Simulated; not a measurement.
Z-matrix (Å, degrees):
```
C
Al 1 1.973
H 1 1.094 2 112.9
H 1 1.096 2 109.7 3 118.7
H 1 1.095 2 112.7 3 -122.6
C 2 1.973 1 119.4 3 165.8
P 2 2.555 1 99.7 3 58.8
H 2 1.608 1 117.8 3 -39.5
H 6 1.094 2 112.9 1 -165.7
H 6 1.096 2 109.7 1 75.5
H 6 1.095 2 112.7 1 -43.1
H 7 1.410 2 118.0 1 -177.6
H 7 1.412 2 122.2 1 61.2
H 7 1.410 2 118.0 1 -60.1
```

The species carries charge 0 and has multiplicity 1.

Task: List the r2SCAN/def2-TZVPP orbital energies in eV. (Best estimate.)

Result: the program gave: Occupied: -2089.74, -1515.46, -271.66, -271.66, -177.22, -126.70, -126.70, -126.60, -109.00, -69.33, -69.14, -69.11, -17.90, -17.04, -16.83, -11.10, -11.10, -10.05, -9.46, -9.36, -9.19, -9.18, -7.44, -6.35, -6.20. Lowest empty: -0.81, -0.80, 0.17, 0.83, 1.42, 1.63, 2.49, 2.69.
